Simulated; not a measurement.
The input:
Input:
```yaml
crystal:
  periodic: [false, false, false]
  atoms:
    - {symbol: S, position_ang: [-0.00000000, -0.00000000, -0.07827476]}
    - {symbol: H, position_ang: [0.00000000, 0.00000000, 1.25239617]}
basis:
  gaussian:
    orbitals: 3-21G.json
magnetization: {spin_polarized: true, initial_magnetization: 1}
correlation: {method: mp2}
scf: {lower_state_search: off}
```
The basis file holds 3-21G in the JSON format of the Basis Set Exchange.

Q: What does this run give for the total energy, number of basis functions, SCF-reference <S^2>?

A: 
```yaml
total_energy: -396.1591 Eh
number_of_basis_functions: 15
SCF-reference <S^2>: 0.753
```
